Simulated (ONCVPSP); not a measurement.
Building the ONCV potential for Ho (PBE, scalar-relativistic).

holmium, optimised norm-conserving Vanderbilt (ONCV), made with ONCVPSP 4.0.1 (PBE, scalar-relativistic). Core [Kr], reference 4d10 4f11 5s2 5p6 5d1 6s1. Waves: 5s+6s: rc 2.50 bohr, ncon 4, nbas 9, qcut 5.5 1/bohr, 2 projectors; 5p: rc 1.85 bohr, ncon 4, nbas 9, qcut 8.4 1/bohr, 2 projectors, debl 2.2 Ha; 4d+5d: rc 1.05 bohr, ncon 4, nbas 9, qcut 15.4 1/bohr, 2 projectors; 4f: rc 1.25 bohr, ncon 5, nbas 9, qcut 13 1/bohr, 1 projector. Local part: polynomial inside 0.80 bohr (lpopt 5, dvloc0 0 Ha). Core correction: Teter function, fcfact 2.5, rcfact 1.7.

All-electron outer shells of the reference configuration (PBE, scalar-relativistic, ld1.x):

| shell | level (eV) | outermost node (bohr) | outermost maximum (bohr) |
| --- | --- | --- | --- |
| 4p | -302.45 | 0.27 | 0.51 |
| 4d | -158.59 | 0.25 | 0.52 |
| 5s | -49.72 | 0.61 | 1.14 |
| 5p | -25.27 | 0.66 | 1.29 |
| 6s | -3.66 | 1.55 | 3.47 |
| 4f | -2.56 | – | 0.53 |
| 5d | -0.84 | 0.75 | 2.19 |

(1) Does the generator finish with these settings?

## Answers

(1) No. ONCVPSP 4.0.1 stopped with "oncvpsp: lschvkbb ERROR 2 1 100": the bound-state solver with the separable projectors failed.

The ONCVPSP run behind this lasted 2.1 s of wall time on one thread (processor not recorded).
